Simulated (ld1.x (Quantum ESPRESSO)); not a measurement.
**Np (Z = 93) PAW: all-electron and pseudo phase curves**

Np, PAW, made with ld1.x (Quantum ESPRESSO) 7.5 (LDA (PZ), fully relativistic). Core [Xe] 4f14 5d10, reference 5f5 6s2 6p6 6d0 7s2 7p0. Waves: 6s (bound): rcut 2.15, rcutus 2.30 bohr; 7s (bound): rcut 2.15, rcutus 2.30 bohr; 6p (bound): rcut 2.65, rcutus 3.05 bohr; 7p (bound, empty): rcut 2.65, rcutus 3.05 bohr; 6d (bound, empty): rcut 2.90, rcutus 3.25 bohr; 6d channel at 0.55 Ry: rcut 2.90, rcutus 3.25 bohr; 5f (bound): rcut 1.60, rcutus 1.95 bohr; 5f channel at 0.25 Ry: rcut 1.60, rcutus 1.95 bohr. Local part: all-electron potential smoothed inside 1.80 bohr (lloc = -2). Core correction: Bessel-smoothed model core inside 2.00 bohr. Augmentation charge: BESSEL, radius 1.45 bohr.

Open shells are filled in proportion to 2j + 1 (rel_dist='average').

The phase is arctan(r·u′/u) with u = r·R(r), unwrapped; energies in Ry, scanned from -5 to 5 Ry. A pole is an energy at which the radial function vanishes at the test radius. The pseudo phase is shifted by a multiple of π to meet the all-electron one at the reference energy, and phase errors are pseudo minus all-electron; the curves can meet again beyond the range given. Levels narrower than the energy grid can be missing from the lists of poles.

For each channel, where are the poles, and over which energies does the pseudopotential scatter like the atom?

```json
{"channel": "s", "radius (bohr)": "3.53", "reference energy (Ry)": "-0.30", "poles, all-electron": "-3.46, 1.18", "poles, pseudo": "-3.46, 1.24, 3.24", "unbroken range about the reference energy with phases within 0.05 rad": "below 1.8", "phase error 1 Ry above the reference energy (rad)": "+0.002"}
{"channel": "p1/2", "radius (bohr)": "3.53", "reference energy (Ry)": "-0.11", "poles, all-electron": "-2.10, 2.00", "poles, pseudo": "-4.67, -2.10, 1.96", "unbroken range about the reference energy with phases within 0.05 rad": "-4.6 to 3.9", "phase error 1 Ry above the reference energy (rad)": "-0.006"}
{"channel": "p3/2", "radius (bohr)": "3.53", "reference energy (Ry)": "-0.07", "poles, all-electron": "-1.35, 2.67", "poles, pseudo": "-1.35, 2.69", "unbroken range about the reference energy with phases within 0.05 rad": "below 4.6", "phase error 1 Ry above the reference energy (rad)": "+0.002"}
{"channel": "d3/2", "radius (bohr)": "3.53", "reference energy (Ry)": "-0.14", "poles, all-electron": "0.41, 4.43", "poles, pseudo": "0.41, 4.50", "unbroken range about the reference energy with phases within 0.05 rad": "the whole range", "phase error 1 Ry above the reference energy (rad)": "+0.000"}
{"channel": "d5/2", "radius (bohr)": "3.53", "reference energy (Ry)": "-0.11", "poles, all-electron": "0.52, 4.61", "poles, pseudo": "0.52, 4.20", "unbroken range about the reference energy with phases within 0.05 rad": "below 2.0", "phase error 1 Ry above the reference energy (rad)": "-0.000"}
{"channel": "f5/2", "radius (bohr)": "3.53", "reference energy (Ry)": "-0.15", "poles, all-electron": "-0.09, 2.79", "poles, pseudo": "-0.09, 2.79", "unbroken range about the reference energy with phases within 0.05 rad": "the whole range", "phase error 1 Ry above the reference energy (rad)": "-0.000"}
{"channel": "f7/2", "radius (bohr)": "3.53", "reference energy (Ry)": "-0.08", "poles, all-electron": "-0.02, 2.84", "poles, pseudo": "-0.02, 2.84", "unbroken range about the reference energy with phases within 0.05 rad": "the whole range", "phase error 1 Ry above the reference energy (rad)": "+0.000"}
```

The ghost test of this file was not conclusive.

Phases in the d5/2 channel:

| E (Ry) | all-electron | pseudo |
| --- | --- | --- |
| -5.00 | 1.442 | 1.442 |
| -4.48 | 1.434 | 1.434 |
| -3.96 | 1.425 | 1.425 |
| -3.44 | 1.413 | 1.413 |
| -2.92 | 1.399 | 1.399 |
| -2.40 | 1.379 | 1.379 |
| -1.88 | 1.350 | 1.350 |
| -1.36 | 1.300 | 1.300 |
| -0.84 | 1.189 | 1.189 |
| -0.32 | 0.589 | 0.589 |
| 0.20 | -1.377 | -1.377 |
| 0.72 | -1.639 | -1.639 |
| 1.24 | -1.781 | -1.782 |
| 1.76 | -2.028 | -2.037 |
| 2.28 | -3.244 | -3.377 |
| 2.80 | -4.343 | -4.391 |
| 3.32 | -4.554 | -4.585 |
| 3.84 | -4.640 | -4.671 |
| 4.36 | -4.692 | -4.730 |
| 4.88 | -4.732 | -4.791 |

Time and hardware: the calculation behind this took 4.7 s of wall time on one thread (processor not recorded).
